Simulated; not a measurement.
Values are calculated unless marked as measured or tabulated.
All-electron atom: neutral berkelium in [Rn] 5f9 7s2 (the NIST ground configuration).

Code: a radial shooting solver on a logarithmic mesh with Libxc functionals. Model: Dirac Kohn-Sham, PBE, spin-unpolarised, spherical densities, point nucleus; open shells are shared between the two j in proportion to 2j + 1; speed of light set to 1370.36 atomic units (10 times the physical value, a model run).

Energy parts (hartree):
part                       energy
total                 -29127.9697
kinetic                29169.2913
electron-nucleus      -69159.0944
Hartree                11337.2893
exchange-correlation    -475.4558

Orbitals (lengths in bohr, moments of r in powers of bohr; <r^-3> diverges for s and p1/2; r(max) is where P^2 peaks):
orbital     occ.  eigenvalue (hartree)      <r>   r(max)  <r^-3>   <1/r>  small-component weight
1s1/2          2             -4126.078  0.01556  0.01032       -   96.68                1.24e-03
2s1/2          2             -723.7495  0.06497  0.05581       -   22.99                2.80e-04
2p1/2          2             -701.4976  0.05473  0.04314       -   23.04                2.82e-04
2p3/2          4             -700.2331  0.05483  0.04322   33280   22.98                2.81e-04
3s1/2          2             -185.4368   0.1612   0.1504       -   9.091                9.83e-05
3p1/2          2             -174.4305   0.1526   0.1407       -   9.058                9.79e-05
3p3/2          4             -174.1414   0.1528   0.1409    7629   9.043                9.78e-05
3d3/2          4             -153.6057   0.1321   0.1095    1397   9.000                9.72e-05
3d5/2          6             -153.5246   0.1321   0.1096    1393   8.996                9.71e-05
4s1/2          2             -47.94063   0.3407   0.3258       -   4.159                3.60e-05
4p1/2          2             -42.76258   0.3391   0.3220       -   4.086                3.50e-05
4p3/2          4             -42.68608   0.3394   0.3223    2022   4.081                3.50e-05
4d3/2          4             -33.01800   0.3336   0.3090   342.5   3.938                3.31e-05
4d5/2          6             -32.99826   0.3337   0.3091   341.5   3.936                3.30e-05
4f5/2          6             -19.53015   0.3166   0.2594   90.59   3.719                2.98e-05
4f7/2          8             -19.52417   0.3167   0.2595   90.53   3.718                2.98e-05
5s1/2          2             -10.37533   0.6934   0.6605       -   1.962                1.19e-05
5p1/2          2              -8.30214   0.7195   0.6778       -   1.873                1.10e-05
5p3/2          4              -8.28310   0.7202   0.6784   503.7   1.871                1.10e-05
5d3/2          4              -4.62858   0.7912   0.7207   72.04   1.671                9.05e-06
5d5/2          6              -4.62445   0.7914   0.7209   71.81   1.671                9.05e-06
5f5/2    3.85714              -0.41013    1.122   0.8576   10.16   1.184                4.86e-06
5f7/2    5.14286              -0.40948    1.123   0.8577   10.15   1.184                4.85e-06
6s1/2          2              -1.37251    1.582    1.427       -  0.8133                2.53e-06
6p1/2          2              -0.81463    1.795    1.569       -  0.7120                1.94e-06
6p3/2          4              -0.81193    1.797    1.570   71.62  0.7110                1.93e-06
6d3/2          0              -0.09101    3.189    2.218   3.567  0.4128                6.22e-07
6d5/2          0              -0.09081    3.192    2.219   3.551  0.4124                6.20e-07
7s1/2          2              -0.12074    4.715    4.065       -  0.2605                2.42e-07
7p1/2          0              -0.04948    6.181    5.149       -  0.1978                1.32e-07
7p3/2          0              -0.04933    6.188    5.155   3.919  0.1976                1.32e-07

The highest occupied level is 7s1/2 at -3.285 eV. The density falls to 0.001 e/bohr^3 at r = 5.47 bohr.

The run behind this needed 0.31 s of wall time on one thread (processor not recorded).
